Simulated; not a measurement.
Two isomers of C3H9NSi: A = `CC(=N)C[SiH3]`, B = `CC(C)[Si]N`.

Program: an electronic-structure code. Geometries: PBE0-D4/def2-TZVP. ΔE: electronic, gas phase. CCSD(T)/CBS is the MP2 limit (def2-TZVPP, def2-QZVPP) plus CCSD(T) − MP2 in def2-TZVPP, frozen cores. Functionals use def2-TZVPP. One conformer a species, not always the lowest.

(1) Which isomer does CCSD(T)/CBS put lower? Give the gap. (Best estimate.)

(2) Give E(B) − E(A) in kcal/mol with PBE-D4, MP2/def2-TZVPP, PBE0-D4, HF/def2-TZVPP, ωB97M-V, B2PLYP, r2SCAN-D4. (Estimate.)

Largest T1 diagnostic: 0.012.

Results:

(1) The program gave: B, by 9.2 kcal/mol.

(2) The calculation gave: PBE-D4 -8.9, MP2/def2-TZVPP -8.6, PBE0-D4 -8.8, HF/def2-TZVPP -2.2, ωB97M-V -10.3, B2PLYP -7.5, r2SCAN-D4 -6.4. None reverses the order clearly.

In def2-TZVPP, CCSD(T) changes the Hartree–Fock value by −6.1 kcal/mol (the triples alone add +0.1 kcal/mol) and MP2 changes it by −6.5 kcal/mol. The D4 term adds −0.8 kcal/mol with B3LYP and −0.4 kcal/mol with PBE0; it sums over pairs of atoms, weighted by their polarisabilities, and B3LYP, whose exchange is more repulsive, gets the larger term.

B3LYP here is the variant with VWN-RPA as its local correlation; programs differ in this.

Wall-clock times of runs on species here (14 atoms): PBE-D4/def2-TZVPP single point (2 runs), 3 to 3.8 s each; CCSD(T)/def2-TZVPP single point (2 runs), 4.3 to 5.3 min each. They ran on 4 threads of Arm Neoverse V1 or Arm Neoverse V2. The hosts were shared, so the times are rough. The program was a development build.
